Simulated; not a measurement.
Gas-phase electronic energies from the program, PBE0-D4/def2-TZVP geometries. CBS: MP2 limit from def2 TZ/QZ plus the TZ coupled-cluster correction, frozen cores. This one scheme is used for every species. DFT in def2-TZVPP. Open shells (•) are unrestricted, without spin–orbit coupling. For Ga outer-core shells are correlated without core-valence functions, which leaves a few kJ/mol of doubt a bond. Scalar relativity is left out up to krypton. Each species was taken in one conformer, which may not be the lowest.

`[CH3][Ga]([SH])[CH2]F` → `[CH2]F`• + `[CH3][Ga][SH]`•  (homolysis of the C–Ga bond)

```csv
level,ΔE (eV)
PBE0-D4,3.03
ωB97X-V,3.22
```

Q: What does CCSD(T)/CBS give? (Best estimate.)

A: The calculation gave: +3.29 eV. The listed levels differ from it by -0.26, -0.07 eV.

Largest T1 diagnostic among the species: 0.015.

The D4 term adds +0.13 eV with B3LYP and +0.07 eV with PBE0; it sums over pairs of atoms, weighted by their polarisabilities, and B3LYP, whose exchange is more repulsive, gets the larger term. In def2-TZVPP, CCSD(T) changes the Hartree–Fock value by +1.14 eV (the triples alone add +0.08 eV) and MP2 changes it by +1.26 eV; breaking electron pairs costs correlation energy, which Hartree–Fock lacks.

B3LYP here is the variant with VWN-RPA as its local correlation; programs differ in this.

CCSD(T)/CBS has its own doubt, a few kJ/mol and more with outer-core shells, so smaller differences from it don't rank the levels.

Wall-clock times of runs on species here (4 to 11 atoms): PBE0-D4/def2-TZVPP single point (3 runs), 0.75 to 3.7 s each; wB97X-V/def2-TZVPP single point (3 runs), 2.3 to 9 s each; PBE0-D4/def2-TZVP relaxation (3 runs), 4.9 to 55 s each; CCSD(T)/def2-TZVPP single point (3 runs), 2.9 s to 4.8 min each. They ran on 2 to 4 threads of Arm Neoverse V2 (where recorded). Some hosts were shared with other jobs. The program was a development build.
